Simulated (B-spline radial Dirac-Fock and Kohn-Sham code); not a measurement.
# The Cf atom: differential elastic cross section for electrons at 10 keV

The computed values come from a radial B-spline solver: relativistic (Dirac) partial waves in the static field of the Dirac-Fock atom with Furness-McCarthy exchange, without polarisation or absorption potentials.

Input of the calculation (task.json; shells as n, l, electrons):

```json
{"items": [{
  "Z": 98,
  "q": 0,
  "cfg": [[1, 0, 2], [2, 0, 2], [2, 1, 6], [3, 0, 2], [3, 1, 6], [3, 2, 10], [4, 0, 2], [4, 1, 6], [4, 2, 10], [4, 3, 14], [5, 0, 2], [5, 1, 6], [5, 2, 10], [5, 3, 10], [6, 0, 2], [6, 1, 6], [7, 0, 2]],
  "A": 251,
  "rrms": 5.8435,
  "do": "elastic",
  "energies": [[10000, 0]],
  "theta": [0, 1, 2, 3, 5, 7, 10, 15, 20, 25, 30, 40, 50, 60, 70, 80, 90, 100, 110, 120, 130, 140, 150, 160, 170, 180]
}]}
```

Run with: `python xray2_run.py task.json out`

| θ (°) | dσ/dΩ (a₀²/sr) | Sherman function |
| --- | --- | --- |
| 0 | 581 | 0.000 |
| 1 | 388 | 0.000 |
| 2 | 180 | 0.000 |
| 3 | 90.9 | 0.000 |
| 5 | 28.9 | 0.000 |
| 7 | 11.1 | -0.001 |
| 10 | 3.86 | -0.002 |
| 15 | 1.21 | -0.001 |
| 20 | 0.531 | 0.006 |
| 25 | 0.272 | 0.019 |
| 30 | 0.160 | 0.027 |
| 40 | 0.0716 | -0.008 |
| 50 | 0.0408 | -0.086 |
| 60 | 0.0277 | -0.096 |
| 70 | 0.0204 | 0.009 |
| 80 | 0.0147 | 0.176 |
| 90 | 0.0100 | 0.323 |
| 100 | 0.00664 | 0.327 |
| 110 | 0.00518 | 0.025 |
| 120 | 0.00597 | -0.339 |
| 130 | 0.00887 | -0.410 |
| 140 | 0.0133 | -0.330 |
| 150 | 0.0183 | -0.231 |
| 160 | 0.0228 | -0.143 |
| 170 | 0.0260 | -0.068 |
| 180 | 0.0271 | 0.000 |

The total elastic cross section is 4.07 a₀², the first transport cross section 0.212 a₀² and the second, weighted with (3/2) sin²θ, 0.309 a₀². The mean deflection is ⟨1 − cos θ⟩ = 0.0520, and 1.6 % of the collisions scatter beyond 90°.

On this grid of angles the cross section has a minimum near 110°.
